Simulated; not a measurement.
All-electron atom: Cl2+ in [Ne] 3s2 3p3.

Method: Dirac Kohn-Sham, LDA (Slater exchange, Perdew-Wang correlation), spin-unpolarised, spherical densities, finite nucleus; open shells fill j = l - 1/2 first; Fermi nuclear charge, rms radius 3.3654 fm; computed with a radial shooting solver on a logarithmic mesh with Libxc functionals.

Energy parts (hartree):
| part | energy |
|---|---|
| total | -458.67276 |
| kinetic | 460.78413 |
| electron-nucleus | -1081.21930 |
| Hartree | 187.69171 |
| exchange-correlation | -25.92930 |

Orbitals (lengths in bohr, moments of r in powers of bohr; r(max) is where P^2 peaks):
orbital  occ.  eigenvalue (hartree)   r(max)  small-component weight
1s1/2       2             -101.8039  0.05962                3.64e-03
2s1/2       2             -10.27040   0.3627                5.71e-04
2p1/2       2              -8.10703   0.2999                5.52e-04
2p3/2       4              -8.04461   0.3017                5.48e-04
3s1/2       2              -1.64800    1.245                1.04e-04
3p1/2       2              -1.17055    1.341                8.58e-05
3p3/2       1              -1.16443    1.346                8.52e-05

The highest occupied level is 3p3/2 at -31.686 eV. The density falls to 0.001 e/bohr^3 at r = 3.29 bohr. The electron density at the nucleus is 3569 e/bohr^3.

Run on one thread of a shared host, so times are rough (Arm Neoverse V2): 0.05 s of CPU time, 0.05 s wall, 13 iterations on 2189 mesh points.
